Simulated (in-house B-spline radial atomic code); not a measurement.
The outermost shell (largest non-relativistic mean radius) with and without relativity; Dirac values are averaged over j. Computed with a B-spline radial code for spherical atoms: non-relativistic Hartree-Fock and Dirac-Hartree-Fock, averages of the configuration (point nuclei without relativity, finite nuclei with it).

For ions that NIST doesn't list, the configuration is carried over from the isoelectronic series.

```tsv
ion	configuration	outermost shell	radius non-relativistic (bohr)	radius Dirac (bohr)	radius change (%)	level non-relativistic (eV)	level Dirac (eV)	spin-orbit splitting (eV)
F3+	[He] 2s2 2p2	2s	0.87986	0.87874	-0.12659	-102.207	-102.34	-
Fe3+	[Ar] 3d5	3d	0.9741	0.97787	0.38728	-53.755	-53.43	0.17428
Zn3+	[Ar] 3d9	3d	0.80648	0.80966	0.39523	-63.245	-62.793	0.43749
Rb3+	[Ar] 3d10 4s2 4p4	4p	1.5908	1.5824	-0.52878	-52.944	-53.098	1.099
Sr3+	[Ar] 3d10 4s2 4p5	4p	1.5082	1.4998	-0.56006	-56.743	-56.922	1.3422
Mo3+	[Kr] 4d3	4d	1.5925	1.6069	0.90638	-39.487	-38.967	0.25673
Ru3+	[Kr] 4d5	4d	1.4221	1.4337	0.81431	-44.656	-44.073	0.40289
Ho3+	[Xe] 4f10	?	?	?	?	?	?	?
Tm3+	[Xe] 4f12	5p	1.4707	1.4217	-3.3331	-61.007	-63.227	6.5913
Lu3+	[Xe] 4f14	?	?	?	?	?	?	?
Tl3+	[Xe] 4f14 5d10	5d	1.3149	1.3305	1.1866	-53.183	-51.605	2.4537
Cn3+	[Rn] 5f14 6d7 7s2	?	?	?	?	?	?	?
Ts3+	[Rn] 5f14 6d10 7s2 7p2	7p	2.617	2.4158	-7.6884	-32.758	-35.476	11.444
```

(1) Fill in the row of Ho3+.

(2) Fill in the row of Lu3+.

(3) Fill in the row of Cn3+.

Results:

(1) outermost shell: 5p; radius non-relativistic (bohr): 1.5113; radius Dirac (bohr): 1.4662; radius change (%): -2.9896; level non-relativistic (eV): -59.390; level Dirac (eV): -61.268; spin-orbit splitting (eV): 5.8103.

(2) outermost shell: 5p; radius non-relativistic (bohr): 1.433; radius Dirac (bohr): 1.3801; radius change (%): -3.6901; level non-relativistic (eV): -62.582; level Dirac (eV): -65.179; spin-orbit splitting (eV): 7.4522.

(3) outermost shell: 7s; radius non-relativistic (bohr): 2.6764; radius Dirac (bohr): 2.1393; radius change (%): -20.069; level non-relativistic (eV): -32.583; level Dirac (eV): -42.647.

Run times: 26 timed runs behind this needed 0.03 to 1.9 s of wall time each (median 0.47 s), on one thread (processor not recorded).
